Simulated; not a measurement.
Consider the ligand exchange at a Ga–S bond: `[OH][Ga]([F])[SH]` + `CNC` → `C[N](C)[Ga]([OH])[F]` + H₂S.

Gas-phase electronic energies from the program, PBE0-D4/def2-TZVP geometries. CCSD(T)/CBS is the MP2 limit (def2-TZVPP, def2-QZVPP) plus CCSD(T) − MP2 in def2-TZVPP, frozen cores. This one scheme is used for every species. Functionals use def2-TZVPP. B3LYP here is the variant with VWN-RPA as its local correlation; programs differ in this. For Ga outer-core shells are correlated without core-valence functions, which leaves a few kJ/mol of doubt a bond. Scalar relativity is left out up to krypton. One conformer a species, not always the lowest.

```json
{"level": "PBE-D4", "ΔE (kcal/mol)": "13.1", "difference from CCSD(T)/CBS": "2.2"}
{"level": "r2SCAN-D4", "ΔE (kcal/mol)": "13.0", "difference from CCSD(T)/CBS": "2.1"}
{"level": "PBE0-D4", "ΔE (kcal/mol)": "13.4", "difference from CCSD(T)/CBS": "2.5"}
{"level": "B3LYP-D4", "ΔE (kcal/mol)": "11.8", "difference from CCSD(T)/CBS": "0.9"}
{"level": "ωB97X-V", "ΔE (kcal/mol)": "12.0", "difference from CCSD(T)/CBS": "1.1"}
{"level": "ωB97M-V", "ΔE (kcal/mol)": "12.5", "difference from CCSD(T)/CBS": "1.6"}
{"level": "B2PLYP", "ΔE (kcal/mol)": "12.2", "difference from CCSD(T)/CBS": "1.3"}
{"level": "PBE", "ΔE (kcal/mol)": "14.1", "difference from CCSD(T)/CBS": "3.2"}
{"level": "r2SCAN", "ΔE (kcal/mol)": "13.4", "difference from CCSD(T)/CBS": "2.5"}
{"level": "PBE0", "ΔE (kcal/mol)": "14.3", "difference from CCSD(T)/CBS": "3.4"}
{"level": "B3LYP", "ΔE (kcal/mol)": "13.4", "difference from CCSD(T)/CBS": "2.5"}
{"level": "HF/def2-TZVPP", "ΔE (kcal/mol)": "14.4", "difference from CCSD(T)/CBS": "3.5"}
{"level": "MP2/def2-TZVPP", "ΔE (kcal/mol)": "10.3", "difference from CCSD(T)/CBS": "-0.6"}
{"level": "SCS-MP2/def2-TZVPP", "ΔE (kcal/mol)": "10.3", "difference from CCSD(T)/CBS": "-0.6"}
{"level": "CCSD/def2-TZVPP", "ΔE (kcal/mol)": "10.7", "difference from CCSD(T)/CBS": "-0.2"}
{"level": "CCSD(T)/def2-TZVPP", "ΔE (kcal/mol)": "10.5", "difference from CCSD(T)/CBS": "-0.4"}
{"level": "HF/def2-QZVPP", "ΔE (kcal/mol)": "14.1", "difference from CCSD(T)/CBS": "3.2"}
{"level": "MP2/def2-QZVPP", "ΔE (kcal/mol)": "10.5", "difference from CCSD(T)/CBS": "-0.4"}
{"level": "SCS-MP2/def2-QZVPP", "ΔE (kcal/mol)": "10.5", "difference from CCSD(T)/CBS": "-0.4"}
{"level": "HF/CBS(def2)", "ΔE (kcal/mol)": "14.0", "difference from CCSD(T)/CBS": "3.1"}
{"level": "MP2/CBS(def2)", "ΔE (kcal/mol)": "10.7", "difference from CCSD(T)/CBS": "-0.2"}
{"level": "CCSD/CBS(def2)", "ΔE (kcal/mol)": "11.1", "difference from CCSD(T)/CBS": "0.2"}
{"level": "CCSD(T)/CBS", "ΔE (kcal/mol)": "10.9", "difference from CCSD(T)/CBS": "0"}
```

Largest T1 diagnostic among the species: 0.014.

In def2-TZVPP, CCSD(T) changes the Hartree–Fock value by −3.9 kcal/mol (the triples alone add −0.2 kcal/mol) and MP2 changes it by −4.0 kcal/mol. The D4 term adds −1.6 kcal/mol with B3LYP and −0.9 kcal/mol with PBE0; it sums over pairs of atoms, weighted by their polarisabilities, and B3LYP, whose exchange is more repulsive, gets the larger term.

CCSD(T)/CBS has its own doubt, a few kJ/mol and more with outer-core shells, so smaller differences from it don't rank the levels.

Wall times of runs on species here (3 to 13 atoms): PBE0-D4/def2-TZVPP single point (4 runs), 0.25 to 6 s each on 2 threads, plus one NVIDIA H100 GPU for one of the runs; B3LYP-D4/def2-TZVPP single point (4 runs), 0.25 to 6.5 s each on 2 threads, plus one NVIDIA H100 GPU for one of the runs; B97M-V/def2-TZVPP single point (2 runs), 0.55 to 5.5 s each on 2 threads; CCSD(T)/def2-TZVPP single point (4 runs), 0.3 to 26 s each on 2 threads, plus one NVIDIA H100 GPU for 2 of the runs; CCSD(T)/def2-QZVPP single point (2 runs), 8 to 12 s each on 2 threads, plus one NVIDIA H100 GPU for one of the runs; PBE0-D4/def2-TZVP vibrational analysis (2 runs), 2.9 to 67 s each on 2 threads. The processor was AMD EPYC 7R13 (where recorded). Some hosts and some GPUs were shared with other jobs. The program was a development build.
